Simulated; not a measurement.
input.yaml

```yaml
crystal:
  periodic: [false, false, false]
  atoms:
    - { symbol: F, position_ang: [-3.1021, 0.1336, 0.6184] }
    - { symbol: B, position_ang: [-1.7372, 0.149, 0.8825] }
    - { symbol: C, position_ang: [-0.8358, 0.238, 2.0442] }
    - { symbol: O, position_ang: [0.4609, 0.1249, 1.3139] }
    - { symbol: C, position_ang: [-0.3645, 0.0113, 0.0838] }
    - { symbol: C, position_ang: [-0.0518, -0.1095, -1.181] }
    - { symbol: Si, position_ang: [-1.39021, -0.14744, -2.48116] }
    - { symbol: H, position_ang: [-0.8923, -0.602, 2.749] }
    - { symbol: H, position_ang: [-0.8554, 1.24, 2.6086] }
    - { symbol: H, position_ang: [0.9739, -0.14428, -1.4613] }
    - { symbol: H, position_ang: [-0.7434, -0.2545, -3.77703] }
    - { symbol: H, position_ang: [-2.18736, 1.08303, -2.39979] }
    - { symbol: H, position_ang: [-2.18686, -1.33203, -2.22312] }
basis:
  gaussian: { orbitals: STO-3G }
hamiltonian:
  xc: hf
relax:
  f_tol: 0.015
  max_steps: 40
```

Run as:

```bash
$ dft run input.yaml --threads 1 --pin off --max-ram 2048MiB --backend cpu --events-out ev --progress --plain --runs-dir out
```

Hardware: 1 thread of AMD EPYC 7R43 64-Core Processor (Zen 3) (shared host).

Q: Roughly how long does this run take, and how much memory?

A: 74 s, with a peak of 0.17 GiB, for 28 ionic steps.
